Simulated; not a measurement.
Values are calculated unless marked as measured or tabulated.
Initial-state core-level shifts of neutral rutherfordium when its valence configuration changes from [Rn] 5f14 6d2 7s2. Code: a radial shooting solver on a logarithmic mesh with Libxc functionals. Model: scalar-relativistic Kohn-Sham, PBE, spin-polarised, spherical densities, point nucleus; open shells are filled with parallel spins first (spin-orbit coupling, left out, can overturn this in heavy ions). Shifts are changes of the shell-averaged eigenvalues in eV (positive: less bound).

valence                    2s       4f       5p       5d
5f14 6d2 7s1 7p1       -1.614   -1.616   -1.620   -1.619
5f13 6d2 7s2 7p1       -9.585   -9.947   -9.533   -9.213
5f14 6d2 7s1.5 7p0.5   -0.854   -0.855   -0.856   -0.856
5f14 6d1 7s2 7p1       -2.919   -2.900   -2.913   -2.928
5f14 7s2 7p2           -6.025   -5.973   -5.999   -6.032
5f14 6d3 7s1           +0.965   +0.953   +0.963   +0.976
5f12 6d2 7s2 7p2      -19.853  -20.583  -19.621  -18.927
5f11 6d2 7s2 7p3      -30.637  -31.733  -30.079  -28.958
5f14 6d4               +1.515   +1.495   +1.517   +1.545

Time and hardware: 10 timed runs behind this needed 0.36 to 0.4 s of wall time each (median 0.39 s), on one thread (processor not recorded).
